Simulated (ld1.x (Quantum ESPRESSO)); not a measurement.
LDA (PZ) RRKJ dataset for Br (Z = 35), scalar-relativistic all-electron reference.

The input file (ld1.x (Quantum ESPRESSO) 7.5):

```
&input
   title='Br', zed=35., rel=1, dft='PZ', iswitch=3,
   config='[Ar] 3d10 4s2 4p3.5',
   nld=3, rlderiv=1.00, eminld=-21.0, emaxld=5.0, deld=0.1
 /
 &inputp
   pseudotype=2, tm=.false., lloc=-1, rcloc=0.75,
   nlcc=.false.,
   file_pseudopw='Br.UPF', file_wfcaegen='ae.wfc', file_wfcncgen='nc.wfc', file_beta='beta', file_chi='chi'
 /
3
3S  1  0   2.00   0.00  0.70  0.70  0.0
3P  2  1   6.00   0.00  0.75  0.75  0.0
3D  3  2  10.00   0.00  0.90  0.90  0.0
 &test
   configts(1)='3s2 3p6 3d10 4s2 4p3.5'
 /
```

Command:

```bash
ld1.x < Br.in > Br.out
```

The program printed (shortened: banner, matrices, multipoles, cross overlaps and the repeated all-electron block are left out):

```
Program LD1 v.7.5
     --------------------------- All-electron run ----------------------------

     Br
     scalar relativistic calculation

     atomic number is 35.00
     dft =PZ   lsd =0 sic =0 latt =0  beta=0.20 tr2=1.0E-14
     Exchange-correlation= PZ
                           (   1   1   0   0   0   0   0)
     mesh =1213 r(mesh) =  98.95369 a.u. xmin = -7.00 dx = 0.01250
     1 Ry =  13.60569312 eV, c = 137.03599908

     n l     nl                  e(Ry)          e(Ha)          e(eV)
     1 0     1S 1( 2.00)      -978.5407      -489.2703    -13313.7244
     2 0     2S 1( 2.00)      -128.4871       -64.2435     -1748.1560
     2 1     2P 1( 6.00)      -113.5914       -56.7957     -1545.4896
     3 0     3S 1( 2.00)       -18.7189        -9.3595      -254.6841
     3 1     3P 1( 6.00)       -14.0156        -7.0078      -190.6917
     3 2     3D 1(10.00)        -6.2069        -3.1035       -84.4492
     4 0     4S 1( 2.00)        -2.6605        -1.3303       -36.1982
     4 1     4P 1( 3.50)        -1.6835        -0.8417       -22.9046

     final scf error:  4.1E-15 reached in  29 iterations

     Etot =   -5204.548994 Ry,   -2602.274497 Ha,  -70811.496459 eV

     Ekin =    5315.461613 Ry,    2657.730807 Ha,   72320.539516 eV
     Encl =  -12515.052753 Ry,   -6257.526377 Ha, -170275.967180 eV
     Eh   =    2171.479093 Ry,    1085.739547 Ha,   29544.478163 eV
     Exc  =    -176.436947 Ry,     -88.218474 Ha,   -2400.546959 eV

     normalization and overlap integrals

     s(1S/1S) =  1.000000  <r> =   0.0428  <r2> =    0.0025  r(max) =   0.0279
     s(2S/2S) =  1.000000  <r> =   0.1898  <r2> =    0.0425  r(max) =   0.1604
     s(2P/2P) =  1.000000  <r> =   0.1656  <r2> =    0.0336  r(max) =   0.1280
     s(3S/3S) =  1.000000  <r> =   0.5525  <r2> =    0.3513  r(max) =   0.4817
     s(3P/3P) =  1.000000  <r> =   0.5647  <r2> =    0.3738  r(max) =   0.4817
     s(3D/3D) =  1.000000  <r> =   0.5898  <r2> =    0.4314  r(max) =   0.4305
     s(4S/4S) =  1.000000  <r> =   1.6083  <r2> =    2.9466  r(max) =   1.3940
     s(4P/4P) =  1.000000  <r> =   1.9004  <r2> =    4.1598  r(max) =   1.5994

     ------------------------ End of All-electron run ------------------------

     --------------------- Generating NC pseudopotential ---------------------

      Generating local potential from pseudized AE potential:
      Matching radius rcloc =   0.7500

      Local pseudo, rcloc= 0.756 Estimated cut-off energy=    42.18 Ry

      Wfc   3S  rcut= 0.701  Estimated cut-off energy=      264.20 Ry
      This function has    0 nodes for 0 < r <    0.701

      Wfc   3P  rcut= 0.756  Estimated cut-off energy=      316.08 Ry
      This function has    0 nodes for 0 < r <    0.756

      Wfc   3D  rcut= 0.900  Estimated cut-off energy=      291.74 Ry
      This function has    0 nodes for 0 < r <    0.900

     ------------------- End of pseudopotential generation -------------------

     Computing logarithmic derivative in   1.00092
     Computing logarithmic derivative in   1.00092
     Computing the partial wave expansion
     R is outside the sphere for l=    0 j= 0.00
     R is outside the sphere for l=    1 j= 0.00
     R is outside the sphere for l=    2 j= 0.00

     ---------------------- Testing the pseudopotential ----------------------

     Br
     scalar relativistic calculation

     atomic number is 35.00   valence charge is 25.00
     dft =PZ   lsd =0 sic =0 latt =0  beta=0.20 tr2=1.0E-14
     mesh =1213 r(mesh) =  98.95369 xmin = -7.00 dx = 0.01250

     n l     nl             e AE (Ry)        e PS (Ry)    De AE-PS (Ry)
     1 0     3S   1( 2.00)      -18.71893      -18.71898        0.00004
     2 1     3P   1( 6.00)      -14.01558      -14.01564        0.00006
     3 2     3D   1(10.00)       -6.20691       -6.20693        0.00003
     2 0     4S   1( 2.00)       -2.66052       -2.65511       -0.00542  !
     3 1     4P   1( 3.50)       -1.68346       -1.78184        0.09837  !

     eps = 8.2E-15  iter = 12

     Etot =   -5204.548994 Ry,   -2602.274497 Ha,  -70811.496459 eV
     Etotps =  -819.963689 Ry,    -409.981845 Ha,  -11156.174331 eV

     Ekin =     471.572307 Ry,     235.786154 Ha,    6416.068097 eV
     Encl =   -1783.259144 Ry,    -891.629572 Ha,  -24262.476668 eV
     Ehrt =     643.678807 Ry,     321.839403 Ha,    8757.696314 eV
     Ecxc =     -59.082712 Ry,     -29.541356 Ha,    -803.861255 eV
     Epseu=     -92.872947 Ry,     -46.436474 Ha,   -1263.600819 eV

     ---------------------- End of pseudopotential test ----------------------
```

Generation and configuration tests took about 6 s on one core of a shared server CPU.

Transferability test of the new file with ld1.x, input:

```
&input
   title='Br', zed=35., rel=1, dft='PZ', iswitch=2,
   config='[Ar] 3d10 4s2 4p3.5'
 /
 &test
   file_pseudo='Br.UPF', nconf=10,
   configts(1)='3s2 3p6 3d10 4s2 4p3.5',
   configts(2)='3s2 3p6 3d10 4s2 4p5',
   configts(3)='3s2 3p6 3d10 4s2 4p4',
   configts(4)='3s2 3p6 3d10 4s2 4p3',
   configts(5)='3s1 3p6 3d10 4s2 4p5',
   configts(6)='3s2 3p6 3d9 4s2 4p6',
   configts(7)='3s2 3p6 3d10 4s1 4p5',
   configts(8)='3s2 3p5 3d10 4s2 4p5',
   configts(9)='3s2 3p6 3d10 4s2 4p3.5', lsdts(9)=1,
   configts(10)='3s2 3p6 3d10 4s2 4p5', lsdts(10)=1
 /
```

```bash
ld1.x < Br.test.in > Br.test.out
```

Pseudopotential blocks of its output, shortened (energy terms left out):

```
     ---------------------- Testing the pseudopotential ----------------------

     n l     nl             e AE (Ry)        e PS (Ry)    De AE-PS (Ry)
     1 0     3S   1( 2.00)      -18.71893      -18.71898        0.00004
     2 1     3P   1( 6.00)      -14.01558      -14.01564        0.00006
     3 2     3D   1(10.00)       -6.20691       -6.20693        0.00003
     2 0     4S   1( 2.00)       -2.66052       -2.65511       -0.00542  !
     3 1     4P   1( 3.50)       -1.68346       -1.78184        0.09837  !

     eps = 2.2E-15  iter = 20

     Etot =   -5204.548994 Ry,   -2602.274497 Ha,  -70811.496459 eV
     Etotps =  -819.963684 Ry,    -409.981842 Ha,  -11156.174261 eV

     ---------------------- End of pseudopotential test ----------------------

          ---------------------- Testing the pseudopotential ----------------------

     n l     nl             e AE (Ry)        e PS (Ry)    De AE-PS (Ry)
     1 0     3S   1( 2.00)      -17.43367      -17.37195       -0.06172  !
     2 1     3P   1( 6.00)      -12.73074      -12.66926       -0.06148  !
     3 2     3D   1(10.00)       -4.92448       -4.86461       -0.05987  !
     2 0     4S   1( 2.00)       -1.49361       -1.45414       -0.03947  !
     3 1     4P   1( 5.00)       -0.58851       -0.63820        0.04969  !

     eps = 7.3E-15  iter = 20

     Etot =   -5206.226989 Ry,   -2603.113494 Ha,  -70834.326738 eV
     Etotps =  -821.752039 Ry,    -410.876019 Ha,  -11180.506062 eV
     dEtot_ae =      -1.677995 Ry
     dEtot_ps =      -1.788354 Ry,   Delta E=       0.110360 Ry

     ---------------------- End of pseudopotential test ----------------------

          ---------------------- Testing the pseudopotential ----------------------

     n l     nl             e AE (Ry)        e PS (Ry)    De AE-PS (Ry)
     1 0     3S   1( 2.00)      -18.25840      -18.23623       -0.02217  !
     2 1     3P   1( 6.00)      -13.55525      -13.53319       -0.02206  !
     3 2     3D   1(10.00)       -5.74765       -5.72627       -0.02138  !
     2 0     4S   1( 2.00)       -2.24847       -2.23169       -0.01677  !
     3 1     4P   1( 4.00)       -1.29619       -1.37742        0.08123  !

     eps = 4.0E-15  iter = 18

     Etot =   -5205.292947 Ry,   -2602.646473 Ha,  -70821.618450 eV
     Etotps =  -820.752617 Ry,    -410.376308 Ha,  -11166.908235 eV
     dEtot_ae =      -0.743953 Ry
     dEtot_ps =      -0.788933 Ry,   Delta E=       0.044980 Ry

     ---------------------- End of pseudopotential test ----------------------

          ---------------------- Testing the pseudopotential ----------------------

     n l     nl             e AE (Ry)        e PS (Ry)    De AE-PS (Ry)
     1 0     3S   1( 2.00)      -19.20768      -19.23197        0.02429  !
     2 1     3P   1( 6.00)      -14.50406      -14.52825        0.02420  !
     3 2     3D   1(10.00)       -6.69400       -6.71727        0.02327  !
     2 0     4S   1( 2.00)       -3.09196       -3.09823        0.00627  !
     3 1     4P   1( 3.00)       -2.08969       -2.20644        0.11675  !

     eps = 3.9E-15  iter = 25

     Etot =   -5203.606627 Ry,   -2601.803313 Ha,  -70798.674895 eV
     Etotps =  -818.967428 Ry,    -409.483714 Ha,  -11142.619498 eV
     dEtot_ae =       0.942368 Ry
     dEtot_ps =       0.996257 Ry,   Delta E=      -0.053889 Ry

     ---------------------- End of pseudopotential test ----------------------

          ---------------------- Testing the pseudopotential ----------------------

     n l     nl             e AE (Ry)        e PS (Ry)    De AE-PS (Ry)
     1 0     3S   1( 1.00)      -19.27207      -19.15819       -0.11388  !
     2 1     3P   1( 6.00)      -14.55312      -14.43952       -0.11359  !
     3 2     3D   1(10.00)       -6.71510       -6.59039       -0.12471  !
     2 0     4S   1( 2.00)       -2.45027       -2.39926       -0.05101  !
     3 1     4P   1( 5.00)       -1.43170       -1.52214        0.09044  !

     eps = 9.3E-15  iter = 30

     Etot =   -5187.896507 Ry,   -2593.948253 Ha,  -70584.927822 eV
     Etotps =  -803.502244 Ry,    -401.751122 Ha,  -10932.204955 eV
     dEtot_ae =      16.652488 Ry
     dEtot_ps =      16.461440 Ry,   Delta E=       0.191047 Ry

     ---------------------- End of pseudopotential test ----------------------

          ---------------------- Testing the pseudopotential ----------------------

     n l     nl             e AE (Ry)        e PS (Ry)    De AE-PS (Ry)
     1 0     3S   1( 2.00)      -18.36951      -18.19841       -0.17110  !
     2 1     3P   1( 6.00)      -13.65086      -13.48068       -0.17019  !
     3 2     3D   1( 9.00)       -5.83365       -5.63845       -0.19520  !
     2 0     4S   1( 2.00)       -1.65612       -1.58449       -0.07164  !
     3 1     4P   1( 6.00)       -0.68385       -0.73935        0.05550  !

     eps = 6.6E-15  iter = 25

     Etot =   -5201.488679 Ry,   -2600.744339 Ha,  -70769.858745 eV
     Etotps =  -817.188423 Ry,    -408.594211 Ha,  -11118.414904 eV
     dEtot_ae =       3.060316 Ry
     dEtot_ps =       2.775262 Ry,   Delta E=       0.285054 Ry

     ---------------------- End of pseudopotential test ----------------------

          ---------------------- Testing the pseudopotential ----------------------

     n l     nl             e AE (Ry)        e PS (Ry)    De AE-PS (Ry)
     1 0     3S   1( 2.00)      -18.37436      -18.30237       -0.07199  !
     2 1     3P   1( 6.00)      -13.67051      -13.59901       -0.07150  !
     3 2     3D   1(10.00)       -5.86093       -5.79280       -0.06812  !
     2 0     4S   1( 1.00)       -2.30897       -2.27543       -0.03354  !
     3 1     4P   1( 5.00)       -1.34399       -1.41478        0.07079  !

     eps = 1.7E-15  iter = 21

     Etot =   -5204.334312 Ry,   -2602.167156 Ha,  -70808.575561 eV
     Etotps =  -819.895141 Ry,    -409.947570 Ha,  -11155.241680 eV
     dEtot_ae =       0.214682 Ry
     dEtot_ps =       0.068543 Ry,   Delta E=       0.146139 Ry

     ---------------------- End of pseudopotential test ----------------------

          ---------------------- Testing the pseudopotential ----------------------

     n l     nl             e AE (Ry)        e PS (Ry)    De AE-PS (Ry)
     1 0     3S   1( 2.00)      -19.25697      -19.14330       -0.11367  !
     2 1     3P   1( 5.00)      -14.53981      -14.42545       -0.11436  !
     3 2     3D   1(10.00)       -6.69998       -6.57606       -0.12393  !
     2 0     4S   1( 2.00)       -2.44925       -2.39844       -0.05081  !
     3 1     4P   1( 5.00)       -1.43136       -1.52169        0.09032  !

     eps = 6.9E-15  iter = 23

     Etot =   -5192.615215 Ry,   -2596.307608 Ha,  -70649.129122 eV
     Etotps =  -808.220502 Ry,    -404.110251 Ha,  -10996.400130 eV
     dEtot_ae =      11.933779 Ry
     dEtot_ps =      11.743182 Ry,   Delta E=       0.190597 Ry

     ---------------------- End of pseudopotential test ----------------------

          ---------------------- Testing the pseudopotential ----------------------

     n l     nl             e AE (Ry)        e PS (Ry)    De AE-PS (Ry)
     1 0     3S   1( 1.00)      -18.71730      -18.72317        0.00587  !
     2 1     3P   1( 3.00)      -14.01516      -14.02167        0.00651  !
     3 2     3D   1( 5.00)       -6.20929       -6.21444        0.00515  !
     2 0     4S   1( 1.00)       -2.72050       -2.71742       -0.00308
     3 1     4P   1( 3.00)       -1.74148       -1.84106        0.09957  !
     1 0     3S   2( 1.00)      -18.69886      -18.69342       -0.00544  !
     2 1     3P   2( 3.00)      -13.99424      -13.98817       -0.00607  !
     3 2     3D   2( 5.00)       -6.18244       -6.17787       -0.00457
     2 0     4S   2( 1.00)       -2.57082       -2.56393       -0.00690  !
     3 1     4P   2( 0.50)       -1.59691       -1.69510        0.09819  !

     eps = 9.4E-15  iter = 22

     Etot =   -5204.637738 Ry,   -2602.318869 Ha,  -70812.703880 eV
     Etotps =  -820.053468 Ry,    -410.026734 Ha,  -11157.395836 eV
     dEtot_ae =      -0.088744 Ry
     dEtot_ps =      -0.089784 Ry,   Delta E=       0.001040 Ry

     ---------------------- End of pseudopotential test ----------------------

          ---------------------- Testing the pseudopotential ----------------------

     n l     nl             e AE (Ry)        e PS (Ry)    De AE-PS (Ry)
     1 0     3S   1( 1.00)      -17.43498      -17.37512       -0.05986  !
     2 1     3P   1( 3.00)      -12.73245      -12.67304       -0.05941  !
     3 2     3D   1( 5.00)       -4.92715       -4.86891       -0.05824  !
     2 0     4S   1( 1.00)       -1.51583       -1.47712       -0.03871  !
     3 1     4P   1( 3.00)       -0.60906       -0.65925        0.05019  !
     1 0     3S   2( 1.00)      -17.42881      -17.36523       -0.06358  !
     2 1     3P   2( 3.00)      -12.72547      -12.66193       -0.06354  !
     3 2     3D   2( 5.00)       -4.91822       -4.85675       -0.06147  !
     2 0     4S   2( 1.00)       -1.46743       -1.42730       -0.04012  !
     3 1     4P   2( 2.00)       -0.56451       -0.61374        0.04923  !

     eps = 8.5E-16  iter = 21

     Etot =   -5206.238111 Ry,   -2603.119055 Ha,  -70834.478057 eV
     Etotps =  -821.763404 Ry,    -410.881702 Ha,  -11180.660693 eV
     dEtot_ae =      -1.689116 Ry
     dEtot_ps =      -1.799720 Ry,   Delta E=       0.110603 Ry

     ---------------------- End of pseudopotential test ----------------------
```
